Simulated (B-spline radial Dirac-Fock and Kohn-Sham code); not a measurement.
# Energy-loss ionisation edge M2 (3p1/2) of Ta

System: atomic tantalum in the configuration [Xe] 4f14 5d3 6s2. The computed values come from a radial atomic solver: the first Born approximation with generalised oscillator strengths from a Dirac-Hartree-Slater potential (longitudinal and transverse terms; continuum final states only, so no white lines or fine structure). The edge is taken at 2469.0 eV (tabulated value).

Generalised oscillator strength df/dE of the whole subshell in 10⁻³ per eV, against momentum transfer:

```csv
q (1/a₀),6 eV above,80 eV above,125 eV above,250 eV above
0.0400,0.409,0.419,0.409,0.391
0.0527,0.409,0.419,0.409,0.391
0.0695,0.409,0.419,0.409,0.391
0.0916,0.409,0.419,0.409,0.391
0.121,0.409,0.420,0.409,0.391
0.159,0.409,0.420,0.409,0.391
0.210,0.408,0.420,0.409,0.391
0.277,0.408,0.420,0.410,0.391
0.365,0.408,0.420,0.410,0.392
0.481,0.407,0.421,0.411,0.392
0.634,0.406,0.422,0.413,0.393
0.836,0.404,0.424,0.415,0.394
1.10,0.401,0.428,0.419,0.397
1.45,0.395,0.435,0.425,0.402
1.91,0.385,0.447,0.436,0.410
2.52,0.369,0.464,0.454,0.423
3.33,0.343,0.490,0.479,0.442
4.39,0.305,0.522,0.511,0.470
5.78,0.255,0.546,0.538,0.497
7.62,0.199,0.533,0.532,0.502
10.0,0.150,0.447,0.452,0.443
13.2,0.104,0.289,0.297,0.302
17.5,0.0535,0.129,0.133,0.140
23.0,0.0167,0.0358,0.0373,0.0400
30.3,0.00349,0.00625,0.00650,0.00704
40.0,0.000623,0.000797,0.000821,0.000885
```

As q goes to zero the values tend to the optical oscillator strength. At 250 eV above the edge the largest value on this grid is at q = 7.62 per a₀; a free electron at rest would take up the loss of 2719 eV at q = 14.1 per a₀, where the Bethe ridge forms once the loss is well above the edge energy.
